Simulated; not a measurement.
An input meant for [Mo(1,7-C2B9H11)(CO)3]2- (C₅H₁₁B₉MoO₃²⁻) (charge -2, singlet; atoms displaced at random, 0.08 Å in each coordinate).

```yaml
crystal:
  periodic: [false, false, false]
  atoms:
    - {symbol: B, position_ang: [0.020807, -0.100773, 1.700428]}
    - {symbol: B, position_ang: [-0.595459, -0.842704, 1.020572]}
    - {symbol: B, position_ang: [0.529662, -0.789891, 0.829634]}
    - {symbol: B, position_ang: [-0.039112, 0.846910, 1.166519]}
    - {symbol: B, position_ang: [-0.013120, -0.847204, -0.159882]}
    - {symbol: B, position_ang: [0.889335, 0.225683, 0.933045]}
    - {symbol: B, position_ang: [-0.523236, 0.729455, 0.054207]}
    - {symbol: B, position_ang: [0.558368, 0.871398, 0.033286]}
    - {symbol: B, position_ang: [-0.967759, 0.203813, 1.159624]}
    - {symbol: C, position_ang: [0.866555, -0.187787, 0.040075]}
    - {symbol: C, position_ang: [-1.126299, -0.268629, 0.011186]}
    - {symbol: C, position_ang: [0.857590, 0.532084, -2.166039]}
    - {symbol: C, position_ang: [-0.771848, 0.750655, -2.071275]}
    - {symbol: C, position_ang: [-0.026668, -0.878626, -2.171811]}
    - {symbol: Mo, position_ang: [0.039685, 0.141535, -1.285578]}
    - {symbol: O, position_ang: [1.281487, 0.962095, -2.221795]}
    - {symbol: O, position_ang: [-1.458624, 1.161170, -2.229873]}
    - {symbol: O, position_ang: [-0.097640, -1.618235, -2.786753]}
    - {symbol: H, position_ang: [1.695263, -0.345948, -0.159645]}
    - {symbol: H, position_ang: [-1.300200, -0.542912, -0.163940]}
    - {symbol: H, position_ang: [-0.062173, -0.329562, 2.168259]}
    - {symbol: H, position_ang: [-1.023526, -1.709843, 1.323855]}
    - {symbol: H, position_ang: [1.109725, -1.346099, 1.232364]}
    - {symbol: H, position_ang: [-0.052674, 1.698365, 1.595489]}
    - {symbol: H, position_ang: [0.012519, -1.491842, -0.455669]}
    - {symbol: H, position_ang: [1.772692, 0.399345, 1.261433]}
    - {symbol: H, position_ang: [-1.083902, 1.195489, -0.079764]}
    - {symbol: H, position_ang: [1.058612, 1.456759, -0.118138]}
    - {symbol: H, position_ang: [-1.752522, 0.355597, 1.421562]}
basis:
  gaussian: {orbitals: STO-3G}
total_charge: -2
hamiltonian: {xc: {name: HF}}
correlation: {method: mp2, electrons: all}
scf: {omitted_lower_state_checks: [starts]}
```

```sh
$ dft run in.yaml --threads 2 --pin off --events-out ev --progress --plain --max-ram 22528MiB --backend cuda --devices 0, --max-vram 18GiB
```

Output, abridged:

```
Functional definition: HF
1610 factors; integrals over basis functions are off by at most 9.6e-5 eV
mean field evaluation 1: about -123882.6150 eV, gradient 5.8e1 eV
mean field evaluation 2: about -123883.2783 eV, gradient 5.8e1 eV
mean field evaluation 4: about -123890.8787 eV, gradient 8.5e0 eV
mean field evaluation 8: about -123891.0200 eV, gradient 1.7e-1 eV
mean field -123891.02018184 eV, -4552.9110153329 hartree, gradient 2.8e-6 eV, S^2 0.000000; 0 other end points of the search recorded, 0 dependent functions left out
reference -123891.02018184 eV, -4552.9110153329 hartree; 77, 77 occupied and 46, 46 virtual orbitals, 1610 factors
second order -25.26647140 eV of doubles, -0.00000000 eV of singles
Total energy: -123916.28665324 eV, -4553.8395410307 hartree
Checks for a lower state left out: starts
```

Q: Something in this input is off. What?

A: The geometry is squeezed to about two thirds of its size. The calculation finished and met its thresholds. The result belongs to that input, not to the species as meant. The highest occupied level of an anion often lies above zero with these methods, and sets without diffuse functions describe the outer electron poorly.

Time and hardware: the calculation behind this (29 atoms in its input) needed 1.5 s on one NVIDIA H100 GPU, with 2 threads of AMD EPYC 7R13. The host and GPU were shared, so the time is rough. The program was a development build.
